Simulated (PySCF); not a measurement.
**Simulated absorption spectrum**

Species: C₈H₆OS.
SMILES: `c1cc(-c2occc2)sc1`

The calculation used TDDFT wB97X-D/def2-SVPD, vertical, gas phase, core orbitals frozen in the response in PySCF. The structure is a single PBE0-D3(BJ)/def2-SVP conformer in the gas phase; no vibrational or solvent corrections. Torsions of this conformer, `[cH:1]1[cH:2][o:3][c:4](-[c:5]2[cH:6][cH:7][cH:8][s:9]2)[cH:10]1`: O3–C4–C5–C6 0°.

Each state is given a Gaussian of 0.25 eV full width at half maximum, with ε(max) = 2.175×10⁸ f / Δν̃ (Δν̃ the width in cm⁻¹). The width is an assumption, not a result. The curve ends short of the highest state used, and states not computed would add to its high-energy end.

λ (nm), ε (L mol⁻¹ cm⁻¹) and a bar:
```
    200.7       5042 ###
    202.8       6185 ####
    204.8       5468 ###
    206.8       3575 ##
    208.8       1757 #
    210.9        634 
    212.9        236 
    214.9        264 
    217.0        743 
    219.0       1788 #
    221.0       3408 ##
    223.0       5140 ###
    225.1       6218 ####
    227.1       5989 ####
    229.1       4712 ###
    231.1       3059 ##
    233.2       1598 #
    235.2        721 
    237.2        277 
    239.3         86 
    241.3         24 
    243.3          6 
    245.3          1 
    247.4          0 
    249.4          0 
    251.4          0 
    253.4          0 
    255.5          1 
    257.5          3 
    259.5         13 
    261.6         51 
    263.6        170 
    265.6        494 
    267.6       1268 #
    269.7       3002 ##
    271.7       6066 ####
    273.7      10984 #######
    275.7      17904 ###########
    277.8      26836 ################
    279.8      35739 ######################
    281.8      43393 ##########################
    283.9      48362 ##############################
    285.9      49156 ##############################
    287.9      46060 ############################
    289.9      39922 ########################
    292.0      31702 ###################
    294.0      23652 ##############
    296.0      16476 ##########
    298.0      10748 #######
    300.1       6413 ####
    302.1       3686 ##
    304.1       2000 #
    306.2        992 #
    308.2        481 
    310.2        222 
    312.2         98
```

(1) Locate the maxima and give the states behind the curve.

(2) On this curve, what absorbance would a 10⁻⁵ mol/L sample give at 222 nm over a 1 cm path?

## Answers

(1) 285 nm (4.35 eV), ε about 49000, made up of S1 (100%); 226 nm (5.49 eV), ε about 6300, made up of S2 (100%); 203 nm (6.11 eV), ε about 6200, made up of S4 (99%) (ε in L mol⁻¹ cm⁻¹; maxima over ε = 5, shares over 10%). The states used: S1 4.35 eV (f 0.457); S2 5.49 eV (f 0.058); S3 5.69 eV (f 0.0002); S4 6.11 eV (f 0.057); S5 6.15 eV (f 0.0003); S6 6.38 eV (f 0.0066); S7 6.49 eV (f 0.0006); S8 6.63 eV (f 0.0033); S9 6.72 eV (f 0.0031); S10 6.78 eV (f 0.021).

(2) 222 nm is 5.585 eV, where ε is about 4300 L mol⁻¹ cm⁻¹, so A = ε c l ≈ 0.043 (Beer–Lambert, with the gas-phase spectrum and the assumed width).

The vertical ionisation energy (ΔSCF) is 7.63 eV, 0.85 eV above S10.

Time and hardware: the TDDFT wB97X-D/def2-SVPD run behind this (16 atoms in its input) needed 2.2 min of wall time on one thread (processor not recorded).
